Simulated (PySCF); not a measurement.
## C3H5BO2: full NMR table

- Formula: C3H5BO2
- SMILES: OB(O)C1C=C1
- InChI: InChI=1S/C3H5BO2/c5-4(6)3-1-2-3/h1-3,5-6H
- Point group of the computed structure: Cs
- Carbon signals: 2
- Proton signals: 3

Structure with atom numbers: `[OH:1][B:2]([OH:3])[CH:4]1[CH:5]=[CH:6]1` (H(Xn): hydrogen on atom n).

How the numbers were obtained: PBE0-D3(BJ)/def2-SVP geometry, σ from GIAO-PBE0/pcSseg-1, J: B3LYP/pcJ-1 (spin–dipole term only in couplings to heteroatoms), in PySCF (gas phase, one conformer, non-relativistic Hamiltonian, equivalent nuclei averaged).

Chemical shifts δ = σref − σ; ¹H (31.27 ppm) and ¹³C (184.41 ppm) against TMS; BF3·OEt2 for ¹¹B (100.73 ppm); ¹⁷O (334.56 ppm) vs H2O, all at this level.

| carbon | δC, type | δH (multiplicity, J in Hz) | HMBC from (abs. J ≥ 3 Hz) | span of the C tensor (ppm) |
| --- | --- | --- | --- | --- |
| C4 | 3.7, CH | 0.80 (t, 1.8) | H(C5)/H(C6) | 135 |
| C5/C6 | 117.8, CH | 7.18 (d, 1.8) | H(C5)/H(C6) | 257 |

Other nuclei:
| atoms | nucleus | environment | δ (ppm) | σ (ppm) |
| --- | --- | --- | --- | --- |
| H(O1)/H(O3) | ¹H | hydrogen on an oxygen bonded to B | 3.75 | 27.51 |
| B2 | ¹¹B | boron bonded to C, 2 O | 30.6 | 70.1 |
| O1/O3 | ¹⁷O | oxygen bonded to B, H | 116.7 | 217.9 |

Selected couplings (Hz, signed; the shortest-range and largest first, 30 at most; isotopes ¹³C, ¹H, ¹¹B): ¹J(C5,H(C5)) 245.2, ¹J(C4,H(C4)) 162.8, ¹J(B2,C4) 96.4, ¹J(C4,C5) 7.1, ²J(B2,H(C4)) 5.6, ³J(H(C4),H(C5)) -1.8, ³J(B2,H(C5)) -1.1.

δC 117.8: alkene CH; an sp2 carbon of a C=C bond. δC 3.7: three-membered-ring carbon; carbons of three-membered rings are unusually shielded. δH 7.18: hydrogen on an alkene CH; olefinic region. δH 3.75: hydrogen on an oxygen bonded to B; exchangeable; this is the value without hydrogen bonding to other molecules. δH 0.80: hydrogen on a three-membered-ring carbon; cyclopropane-type protons are shielded by the ring.

The OH or NH signal is concentration- and solvent-dependent in practice; the value given is the gas-phase one. A carbon bonded to boron is broadened by the quadrupolar boron nucleus and is often missing from a measured spectrum. Splittings below 1 Hz are ignored in the labels, and close J values are merged. Unscaled 3J(H,H) at this level run about 10 % above measured values. Shifts are as computed. Against solution values, carbons near 30 ppm lie about +2 ppm off and those near 130 ppm about +5 ppm. Of 1211 compounds with measured shifts, 218 miss one by over three times the rms of a fit or turn the order of signals round; such compounds aren't used in these exercises. Experimental scales use liquid or dissolved standards, which lie at an offset from isolated H2O (liquid H2O: subtract about 36 ppm).

Wall times with 11 atoms in the input: PBE0/pcSseg-1 NMR shielding, 9.8 s; B3LYP/pcJ-1 indirect spin-spin coupling, 21 s. They ran on one thread (processor not recorded). The times give a sense of scale, and aren't a controlled comparison.
